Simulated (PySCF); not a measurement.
C5H6O, SMILES C1=CO[C@H]1C=C.

Geometry: ωB97X-D3(BJ)/def2-SVP. The structure was generated by enumeration; whether it is a known compound was not checked. One conformer was computed; it need not be the lowest.

These are PySCF with TDDFT-CAM-B3LYP/def2-SVPD values and carry that method's errors.

Vertical excitations. Isolated molecule, no solvent.

Problem. Give excitation energies, oscillator strengths and character. (The exact figures need the calculation; the answer reports its results.)

Solution. 
```tsv
state	energy (eV)	λ (nm)	f	main pairs
S1	6.02	206	0.055	HOMO→LUMO 97 %
S2	6.46	192	0.022	HOMO→LUMO+1 82 %
S3	6.68	186	0.030	HOMO→LUMO+2 85 %
S4	7.08	175	0.033	HOMO→LUMO+4 35 %, HOMO→LUMO+3 17 %, HOMO−1→LUMO 16 %, HOMO→LUMO+5 16 %
S5	7.13	174	0.084	HOMO−1→LUMO 41 %, HOMO→LUMO+3 26 %, HOMO−1→LUMO+1 22 %
S6	7.16	173	0.019	HOMO→LUMO+3 40 %, HOMO→LUMO+4 32 %, HOMO−1→LUMO 10 %
S7	7.42	167	0.195	HOMO−1→LUMO+1 55 %, HOMO−1→LUMO 18 %
S8	7.68	161	0.140	HOMO−1→LUMO+2 46 %, HOMO→LUMO+5 11 %, HOMO−1→LUMO+4 8 %, HOMO−1→LUMO+1 8 %
S9	7.81	159	0.026	HOMO→LUMO+5 47 %, HOMO→LUMO+7 27 %
S10	8.04	154	0.015	HOMO−1→LUMO+3 40 %, HOMO−1→LUMO+4 29 %
T1	3.92	317	0	HOMO→LUMO 40 %, HOMO→LUMO+2 29 %, HOMO→LUMO+1 16 %
T2	4.34	285	0	HOMO−1→LUMO 58 %, HOMO−1→LUMO+1 19 %
T3	6.14	202	0	HOMO→LUMO+1 38 %, HOMO→LUMO 37 %, HOMO→LUMO+2 7 %, HOMO−1→LUMO 6 %
T4	6.47	192	0	HOMO→LUMO+2 49 %, HOMO→LUMO+1 22 %, HOMO→LUMO 10 %
```
Triplets are in the Tamm–Dancoff approximation, which puts them higher than full response would, so one can lie above its singlet here.
